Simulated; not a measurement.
Input (r2SCANh/def2-TZVPD):

Input:
```yaml
crystal:
  periodic: [false, false, false]
  atoms:
    - {symbol: Y, position_ang: [0.43108502, 0.38027413, 0.42859133]}
    - {symbol: Br, position_ang: [-0.41451380, 1.62204549, -1.69060094]}
    - {symbol: Br, position_ang: [-0.06583808, -2.04577952, 1.21302774]}
basis:
  gaussian:
    orbitals: def2-TZVPD
hamiltonian:
  xc: {name: r2SCANh}
magnetization: {spin_polarized: true, initial_magnetization: 1}
output: {forces: true}
```

Output:

```
Functional definition: r2SCANh
integrals: 0.14 GiB planned
1081 factors; integrals over basis functions are off by at most 1.1e-3 eV
mean field: 1.45 GiB planned
mean field evaluation 1: about -141137.4786 eV, gradient 1.3e1 eV
mean field evaluation 2: about -141136.3377 eV, gradient 2.1e1 eV
mean field evaluation 4: about -141138.6882 eV, gradient 1.7e0 eV
mean field evaluation 8: about -141138.7210 eV, gradient 1.6e-1 eV
mean field evaluation 16: about -141138.7225 eV, gradient 2.8e-3 eV
mean field evaluation 32: about -141138.3405 eV, gradient 3.5e0 eV
mean field -141138.72252126 eV, -5186.7523853940 hartree, gradient 1.7e-5 eV, S^2 0.751588; 5 other end points of the search recorded, 0 dependent functions left out
the calculation of the forces begins
reference -141138.72254496 eV, -5186.7523862653 hartree; 41, 40 occupied and 113, 114 virtual orbitals, 1081 factors
Total energy: -141138.72254496 eV, -5186.7523862653 hartree
Atom 0 at     0.431085     0.380274     0.428591 Å, force    -0.057153    -0.050416    -0.056822 eV/Å
Atom 1 at    -0.414514     1.622045    -1.690601 Å, force     0.038776    -0.082082     0.113348 eV/Å
Atom 2 at    -0.065838    -2.045780     1.213028 Å, force     0.018377     0.132499    -0.056525 eV/Å
Dipole moment:     0.426046     0.375829     0.423581 e Å
```

The spin state was set by rule; other spins were not relaxed.
